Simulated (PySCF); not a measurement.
A survey of 29Si NMR shifts

Theoretical values (PySCF 2.14): GFN2-xTB structure, shielding tensors at PBE0/pcSseg-1 (GIAO). Gas phase, a single conformation, averaged over atoms made equivalent by symmetry, fast rotation or ring inversion, relativity neglected.

Shieldings were converted by a linear fit to measured shifts: 29Si: δ = 279.94 − 0.822σ (rms 8.9 ppm, 72 shifts, 25.8 ppm with the 6 outliers that the fit left out vs TMS, solution or neat liquid). A few per cent of atoms miss by over 2 rms, more outside the fitted compound classes.

Q: Give the 29Si shifts of `COC[Si@@H](CC#N)[SiH2]N`, `C[C@@H]1[SiH2][C@H](F)[Si@@H]1C#N`, `CO[Si@H](O)n1cccn1`, `N#C[C@H](F)/C([SiH3])=C\[SiH3]`, `C/C([SiH3])=P\P`, `C#C[Si@@](F)(C[SiH3])N=C`, `[SiH3]/C=P\C1CCCCC1`.

A: 
```json
{"compound": "[CH3:1][O:2][CH2:3][Si@@H:4]([CH2:5][C:6]#[N:7])[SiH2:8][NH2:9]", "environment": "Si4: silicon bonded to 2 C, Si, H", "δ (ppm)": "-36.8"}
{"compound": "[CH3:1][O:2][CH2:3][Si@@H:4]([CH2:5][C:6]#[N:7])[SiH2:8][NH2:9]", "environment": "Si8: silicon bonded to N, Si, 2 H", "δ (ppm)": "-53.7"}
{"compound": "[CH3:1][C@@H:2]1[SiH2:3][C@H:4]([F:5])[Si@@H:6]1[C:7]#[N:8]", "environment": "Si3: silicon bonded to 2 C, 2 H, in a 4-membered ring", "δ (ppm)": "-27.2"}
{"compound": "[CH3:1][C@@H:2]1[SiH2:3][C@H:4]([F:5])[Si@@H:6]1[C:7]#[N:8]", "environment": "Si6: silicon bonded to 3 C, H, in a 4-membered ring", "δ (ppm)": "-33.1"}
{"compound": "CO[Si@H](O)n1cccn1", "environment": "silicon bonded to N, 2 O, H", "δ (ppm)": "-52.0"}
{"compound": "[N:1]#[C:2][C@H:3]([F:4])/[C:5]([SiH3:6])=[CH:7]\\[SiH3:8]", "environment": "Si6: silicon bonded to C, 3 H", "δ (ppm)": "-65.2"}
{"compound": "[N:1]#[C:2][C@H:3]([F:4])/[C:5]([SiH3:6])=[CH:7]\\[SiH3:8]", "environment": "Si8: silicon bonded to C, 3 H", "δ (ppm)": "-82.2"}
{"compound": "C/C([SiH3])=P\\P", "environment": "silicon bonded to C, 3 H", "δ (ppm)": "-59.3"}
{"compound": "[CH:1]#[C:2][Si@@:3]([F:4])([CH2:5][SiH3:6])[N:7]=[CH2:8]", "environment": "Si3: silicon bonded to 2 C, F, N", "δ (ppm)": "-33.0"}
{"compound": "[CH:1]#[C:2][Si@@:3]([F:4])([CH2:5][SiH3:6])[N:7]=[CH2:8]", "environment": "Si6: silicon bonded to C, 3 H", "δ (ppm)": "-70.1"}
{"compound": "[SiH3]/C=P\\C1CCCCC1", "environment": "silicon bonded to C, 3 H", "δ (ppm)": "-84.4"}
```

Cost: 7 timed runs behind this (PBE0/pcSseg-1 NMR shielding; inputs of 13 to 24 atoms) needed 29 s to 3 min of wall time each (median 77 s), on one thread of various Arm Neoverse and Intel Xeon processors (where recorded). Some hosts were shared with other jobs.
